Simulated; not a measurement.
Calculated with an electronic-structure code (gas phase, PBE0-D4/def2-TZVP geometries, no zero-point term in ΔE). CCSD(T)/CBS adds triple-zeta CCSD(T) − MP2 to the extrapolated MP2 energy (def2 sets, frozen cores). This one scheme is used for every species. Functionals use def2-TZVPP. B3LYP here is the variant with VWN-RPA as its local correlation; programs differ in this. One conformer a species, not always the lowest.

`C[SiH](O)O[SiH3]` + SiH₄ → `O[SiH]([SiH3])O[SiH3]` + CH₄  (formal exchange of groups at the Si–C bond)

Problem. Is it downhill or uphill in electronic energy at CCSD(T)/CBS, and by how much? (An estimate is asked.)

Solution. The program gave: Uphill: ΔE = +4.3 kcal/mol.

Problem. What do these levels give: PBE0-D4, PBE, PBE0, B3LYP, HF/CBS(def2), MP2/CBS(def2)? (An estimate is asked.)

Solution. Computed: PBE0-D4 2.0, PBE 1.1, PBE0 2.4, B3LYP 3.9, HF/CBS(def2) 7.1, MP2/CBS(def2) 5.4 kcal/mol.

Largest T1 diagnostic among the species: 0.013.

In def2-TZVPP, CCSD(T) changes the Hartree–Fock value by −2.4 kcal/mol (the triples alone add −0.5 kcal/mol) and MP2 changes it by −1.2 kcal/mol. The D4 term adds −0.7 kcal/mol with B3LYP and −0.5 kcal/mol with PBE0; it sums over pairs of atoms, weighted by their polarisabilities, and B3LYP, whose exchange is more repulsive, gets the larger term.

Wall-clock times of runs on species here: PBE0-D4/def2-TZVP relaxation (4 runs), 0.85 to 80 s each. They ran on 2 threads of AMD EPYC 7R13 (where recorded), plus one NVIDIA H100 GPU for 2 of the runs. Some shared hosts and GPUs; development build.
